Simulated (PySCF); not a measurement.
Highest harmonic wavenumber (cm⁻¹) of eight silicon and germanium compounds: PBE-D3(BJ) beside PBE0-D3(BJ), computed with PySCF for isolated molecules in the bases named; differences from unrounded values. The eight are the first of their class met in an unordered collection, after screening for sound electronic states; none was chosen by its value. Each level has its own optimised geometry.

| molecule | basis | PBE0-D3(BJ) | PBE-D3(BJ) | difference |
|---|---|---|---|---|
| CH₁₀N₂Si₃, SMILES [SiH2]1[Si@@H](N[Si@@H]1C)N | def2-SVP | 3719 | 3585 | -134 |
| C₃H₅ClSi, SMILES C=C=C[SiH2]Cl | def2-SVP | 3254 | 3154 | -101 |
| CH4Cl2OSi2, SMILES [SiH2]1OC[Si]1(Cl)Cl | def2-SVP | 3124 | ___ | ___ |
| H8N2Si2, SMILES N[SiH2][SiH2]N | def2-SVP | 3704 | 3565 | -139 |
| C2H9FSi3, SMILES F[Si@@H]1C[C@@H]([SiH3])[SiH2]1 | def2-SVP | 3126 | 3035 | -91 |
| C2H12OSi3, SMILES C([Si@H]([SiH3])O)C[SiH3] | def2-SVP | 3897 | ___ | ___ |
| Si(Cl)2(OH)2 (Cl2H2O2Si), SMILES Cl[Si](Cl)(O)O | def2-SVP | 3925 | 3754 | -170 |
| F2H4OSi2, SMILES O([SiH2]F)[SiH2]F | def2-SVP | 2306 | ___ | ___ |

Problem. Complete the blanks. (The exact figures need the calculation; the answer reports its results.)

Solution. 
- CH4Cl2OSi2, SMILES [SiH2]1OC[Si]1(Cl)Cl, PBE-D3(BJ): 3023
- CH4Cl2OSi2, SMILES [SiH2]1OC[Si]1(Cl)Cl, difference: -102
- F2H4OSi2, SMILES O([SiH2]F)[SiH2]F, PBE-D3(BJ): 2228
- F2H4OSi2, SMILES O([SiH2]F)[SiH2]F, difference: -78
- C2H12OSi3, SMILES C([Si@H]([SiH3])O)C[SiH3], PBE-D3(BJ): 3700
- C2H12OSi3, SMILES C([Si@H]([SiH3])O)C[SiH3], difference: -197

PBE-D3(BJ) lies below PBE0-D3(BJ) in 8 and above it in 0 of the eight; the mean signed difference is -126 and the largest -197 cm⁻¹.
